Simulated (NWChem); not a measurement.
Species: AlH2SClF2; SMILES of its parts S.[F][Al]([F])[Cl]

```xyz
7

Al     0.6043     0.2662    -0.0132
F      1.4239     0.0890    -1.4427
F      1.4280    -0.1186     1.3754
Cl    -0.8928     1.7553     0.1283
S     -0.8305    -1.7801    -0.1929
H      0.1230    -2.7067     0.0437
H     -1.3046    -1.8120     1.0702
```
Atoms are numbered in this order, from 1.

All runs: NWChem. Pople sets run with spherical d functions. Coordinates come from a B3LYP/6-31G* (spherical d) optimisation. Vzz is the largest principal value of the second derivative of the potential at the nucleus (NWChem prints the opposite sign); η is the asymmetry. Non-relativistic.

For level CAM-B3LYP/6-31G*:

| Quantity | Value |
|---|---|
| Vzz Al1 (a.u.) | 0.584 |

What are these values for level B3LYP/def2-SVP?


* **Vzz Al1 (a.u.)**: 0.570
